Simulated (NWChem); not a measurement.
```json
[
 {"": "A", "SMILES": "ClB(SC)O", "formula": "CH4BClOS", "geometry optimised at": "B3LYP/6-31G* (spherical d)"},
 {"": "B", "SMILES": "C[SiH2][SiH3]", "formula": "CH8Si2", "geometry optimised at": "PBE0/def2-SVP"},
 {"": "C", "SMILES": "FC(F)=CC(F)F", "formula": "C3H2F4", "geometry optimised at": "PBE0/def2-SVP"},
 {"": "D", "SMILES": "OB(F)F", "formula": "BHOF2", "geometry optimised at": "PBE0/def2-SVP"}
]
```

Question: Rank by static isotropic polarisability, lowest first, as NWChem gives it at LDA (Slater exchange, VWN5)/6-31+G*. Flexible species stand in one conformer each, which need not be the lowest.

Answer: D (18.5 bohr³), C (40.9 bohr³), A (62.7 bohr³), B (70.8 bohr³)
